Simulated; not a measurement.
# Energy profile

The step: CH₁₂Si₄ ([CH3][Si]([SiH3])([SiH3])[SiH3]) + HF → CH₉FSi₃ ([CH3][Si]([F])([SiH3])[SiH3]) + SiH₄; bonds formed: Si1–F7, Si2–H6; bonds broken: Si1–Si2, H6–F7 (atoms numbered as in the saddle structure below).

```
19
angstrom
Si -0.1549 -0.4192 0.0557
Si 2.2723 0.5013 -0.2824
Si -0.6773 1.7830 -0.7042
Si -1.3292 -0.3725 2.0818
C -0.7085 -1.5403 -1.3351
H 1.5329 -0.9182 0.4691
F 0.9293 -1.8992 0.8909
H 2.2102 0.5667 -1.7630
H 2.0845 1.8411 0.3269
H 3.6164 -0.0166 0.1138
H -2.1135 1.6963 -1.1077
H 0.0920 2.3159 -1.8634
H -0.5753 2.7601 0.4144
H -2.5326 0.4944 1.9468
H -1.7484 -1.7331 2.5064
H -0.4442 0.2194 3.1204
H -1.6623 -1.1884 -1.7348
H 0.0215 -1.5235 -2.1485
H -0.8129 -2.5675 -0.9872
```

Electronic energies by CCSD(T) at an estimated basis limit (MP2 extrapolated from triple and quadruple zeta, plus CCSD(T) − MP2 in triple zeta), on PBE0-D4/def2-TZVP structures; CH₁₃FSi₄, closed shell; no counterpoise correction. Program: an electronic-structure code. Basis: def2-TZVPP and def2-QZVPP. Cores are frozen in the correlated methods. Extrapolation: Hartree–Fock as exp(−7.88 √X), correlation as X^−2.97.

(1) Give the profile in eV, counted from the separated reactants. (To be estimated.)

The T1 diagnostic stays at or below 0.015.

Results:

(1) The calculation gives:
| point | eV |
| --- | --- |
| separated: CH₁₂Si₄ (linked as [CH3][Si]([SiH3])([SiH3])[SiH3]; Si1, Si2, Si3, Si4, C5, H8, H9, H10, H11, H12, H13, H14, H15, H16, H17, H18, H19; singlet) + HF (H6, F7; singlet) | 0.000 |
| start structure | -0.110 |
| saddle | 1.783 |
| end structure | -1.203 |
| separated: CH₉FSi₃ (linked as [CH3][Si]([F])([SiH3])[SiH3]; Si1, Si3, Si4, C5, F7, H11, H12, H13, H14, H15, H16, H17, H18, H19; singlet) + SiH₄ (Si2, H6, H8, H9, H10; singlet) | -1.106 |

For scale, one of the runs: CCSD(T)/def2-TZVPP, 412 basis functions, launched by `dft run in.yaml --threads 4 --pin off --events-out ev --progress --plain --max-ram 66560MiB --backend cuda --devices 0, --max-vram 37GiB`. The run took 21 s on 4 CPU threads of an AMD EPYC 7R13 and a share of one NVIDIA H100 (shared host), with 1 GiB of host memory at its peak.
